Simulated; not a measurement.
Trend from Tl2+ to U2+: ionisation energy by Delta-SCF between NIST ground configurations, and size. Method: scalar-relativistic Kohn-Sham, r2SCAN, spin-unpolarised, spherical densities, finite nucleus; meta-GGA in the generalised Kohn-Sham scheme; Fermi nuclear charge, rms radius of each element as measured or else 0.836 A^(1/3) + 0.57 fm; computed with a radial shooting solver on a logarithmic mesh with Libxc functionals.

species       configuration  configuration of the ion  IE (eV)  NIST (eV)       kind  outermost  <r> outermost (bohr)
Tl2+     [Xe] 4f14 5d10 6s1            [Xe] 4f14 5d10   29.754     29.852       exp.         6s                  2.26
Pb2+                   [Hg]        [Xe] 4f14 5d10 6s1   32.408     31.937       exp.         6s                  2.16
Bi2+               [Hg] 6p1                      [Hg]   23.046     25.571       exp.         6p                  2.60
Po2+               [Hg] 6p2                  [Hg] 6p1   25.474         27  semi-emp.         6p                  2.46
At2+               [Hg] 6p3                  [Hg] 6p2   27.751      26.58  semi-emp.         6p                  2.34
Rn2+               [Hg] 6p4                  [Hg] 6p3   29.946         29  semi-emp.         6p                  2.24
Fr2+               [Hg] 6p5                  [Hg] 6p4   32.092         34  semi-emp.         6p                  2.14
Ra2+                   [Rn]                  [Hg] 6p5   34.209         31     theory         6p                  2.06
Ac2+               [Rn] 7s1                      [Rn]   16.760      17.44  semi-emp.         7s                  3.77
Th2+           [Rn] 5f1 6d1                  [Rn] 5f1   17.004      18.32  semi-emp.         6d                  2.85
Pa2+           [Rn] 5f2 6d1                  [Rn] 5f2   17.385       18.6  semi-emp.         6d                  2.78
U2+                [Rn] 5f4                  [Rn] 5f3   18.910       19.8       exp.         6p                  1.83

Reference values: NIST Atomic Spectra Database (exp. = measured, semi-emp. = semi-empirical, theory = theoretical value adopted there). Spin polarisation and multiplet splitting are left out, so open shells lie too high by an amount that depends on their filling. Spin-orbit splitting is averaged out at the scalar-relativistic level.

Beside tabulated values, note that spin-unpolarised runs miss the spin-polarisation part of the exchange energy of open shells, and scalar-relativistic runs lack spin-orbit coupling.

Cost: 24 timed runs behind this needed 0.11 to 0.16 s of wall time each (median 0.13 s), on one thread (processor not recorded).
